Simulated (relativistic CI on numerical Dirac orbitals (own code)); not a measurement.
## Slater and spin-orbit integrals, Cm⁷⁹⁺

These numbers are calculated, not measured: Dirac-Coulomb-Breit CI, KLI orbitals optimised for each configuration, model QED, unscaled Slater integrals (own radial code, finite nucleus).

Slater integrals F^k, G^k are unscaled and averaged over j, outside the closed core [Ne]; ζ comes from projecting the Hamiltonian with its Breit term on Σ l·s of the shell.

- 3s2 3p5: ζ(3p) = 6.8391e+06 cm⁻¹; <r>(3p) = 0.1318, <r^2>(3p) = 0.02027 (bohr units).
- 3s2 3p4 3d: F^2(3p,3p) = 725520, ζ(3p) = 6.8377e+06, F^2(3p,3d) = 739130, G^1(3p,3d) = 772530, G^3(3p,3d) = 518530, ζ(3d) = 848070 cm⁻¹; <r>(3p) = 0.1318, <r^2>(3p) = 0.02029, <r>(3d) = 0.1192, <r^2>(3d) = 0.01642 (bohr units).
- 3s 3p5 3d: G^1(3s,3p) = 941610, ζ(3p) = 6.8385e+06, G^2(3s,3d) = 627660, F^2(3p,3d) = 738960, G^1(3p,3d) = 772410, G^3(3p,3d) = 518430, ζ(3d) = 851030 cm⁻¹; <r>(3s) = 0.1303, <r^2>(3s) = 0.01955, <r>(3p) = 0.1318, <r^2>(3p) = 0.0203, <r>(3d) = 0.1193, <r^2>(3d) = 0.01643 (bohr units).

Averages of the first 10 configurations, taken without configuration mixing, which lowers the lowest level and can move excited configurations by several eV; other configurations of the list can lie among them:

```
Configuration  Parity  States  Average energy above the lowest level (eV)
      3s2 3p5     odd       6                                       425.8
   3s2 3p4 3d    even     150                                      1356.7
       3s 3p6    even       2                                      1603.9
    3s 3p5 3d     odd     120                                      2520.4
   3s 3p4 3d2    even    1350                                      3449.2
       3p6 3d    even      10                                      3717.1
3s2 3p3 3d 4p    even    1200                                      6582.9
   3s2 3p4 4s    even      30                                      5193.5
 3s 3p4 3d 4s    even     600                                      7277.3
   3s2 3p4 4p     odd      90                                      5653.4
```

The calculation behind this took 1.8 s of wall time on one thread of Intel Xeon Platinum 8488C (Sapphire Rapids). The host was shared, so the time is rough.
